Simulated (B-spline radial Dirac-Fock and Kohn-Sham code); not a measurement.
## Electron momentum distribution of Bk³⁷⁺: Compton profiles

System: Bk³⁷⁺, configuration [Kr] 4d10 4f14.

Input file task.json (cfg lists n, l and occupation; rrms is the nuclear radius in fm):

```json
{"items": [{
  "Z": 97,
  "q": 37,
  "cfg": [[1, 0, 2], [2, 0, 2], [2, 1, 6], [3, 0, 2], [3, 1, 6], [3, 2, 10], [4, 0, 2], [4, 1, 6], [4, 2, 10], [4, 3, 14]],
  "A": 247,
  "rrms": 5.8153,
  "do": ["scatter"],
  "s": [0.0, 0.05, 0.1, 0.15, 0.2, 0.25, 0.3, 0.35, 0.4, 0.45, 0.5, 0.6, 0.7, 0.8, 0.9, 1.0, 1.1, 1.2, 1.4, 1.6, 1.8, 2.0, 2.5, 3.0, 3.5, 4.0, 5.0, 6.0],
  "pz": [0, 0.1, 0.14, 0.19, 0.26, 0.37, 0.51, 0.7, 0.97, 1.3, 1.9, 2.6, 3.5, 4.9, 6.8, 9.4, 13.0, 18.0, 25.0, 34.0, 48.0],
  "hv_scatter": [5000, 8047.8, 17479.3, 30000, 100000, 200000, 500000, 1000000]
}]}
```

Run with: `python xray_run.py task.json out`

Model: the impulse approximation on configuration-average Dirac-Fock orbitals. Program: a B-spline atomic structure program. pz is in atomic units of momentum; subshell profiles are per electron, for a selection of subshells; open shells are spread over both j values by their weights.

| pz | J total | J 1s1/2 | J 3s1/2 | J 4p3/2 | J 4f7/2 |
| --- | --- | --- | --- | --- | --- |
| 0 | 2.415 | 0.00682 | 0.0538 | 0.0715 | 0.0412 |
| 0.7 | 2.408 | 0.00681 | 0.0534 | 0.0715 | 0.0412 |
| 0.97 | 2.402 | 0.00681 | 0.0531 | 0.0715 | 0.0412 |
| 1.3 | 2.391 | 0.00681 | 0.0525 | 0.0713 | 0.0412 |
| 1.9 | 2.363 | 0.00681 | 0.0511 | 0.0704 | 0.0412 |
| 2.6 | 2.316 | 0.00680 | 0.0489 | 0.0681 | 0.0412 |
| 3.5 | 2.230 | 0.00680 | 0.0452 | 0.0622 | 0.0411 |
| 4.9 | 2.038 | 0.00678 | 0.0384 | 0.0472 | 0.0405 |
| 6.8 | 1.690 | 0.00674 | 0.0283 | 0.0246 | 0.0374 |
| 9.4 | 1.202 | 0.00668 | 0.0164 | 0.00823 | 0.0282 |
| 13 | 0.7335 | 0.00655 | 0.00706 | 0.00570 | 0.0145 |
| 18 | 0.4073 | 0.00632 | 0.00417 | 0.00365 | 0.00453 |
| 25 | 0.2055 | 0.00591 | 0.00379 | 0.000768 | 0.000817 |
| 34 | 0.09978 | 0.00528 | 0.00183 | 0.000392 | 0.000102 |
| 48 | 0.04056 | 0.00422 | 0.000303 | 0.000270 | 6.19e-06 |

J(0) = 2.415. The 4f7/2 subshell gives the largest part, 14 %.

Mean momentum ⟨p⟩ by subshell (a.u.): 1s1/2 124, 2s1/2 43.9, 2p1/2 56.7, 2p3/2 44.0, 3s1/2 21.6, 3p1/2 25.7, 3p3/2 21.9, 3d3/2 26.3, 3d5/2 25.2, 4s1/2 11.7, 4p1/2 13.2, 4p3/2 11.8, 4d3/2 13.3, 4d5/2 12.9, 4f5/2 14.3, 4f7/2 14.1.

Values without a named source are computed, but for edge energies of neutral atoms, which are taken from tables.
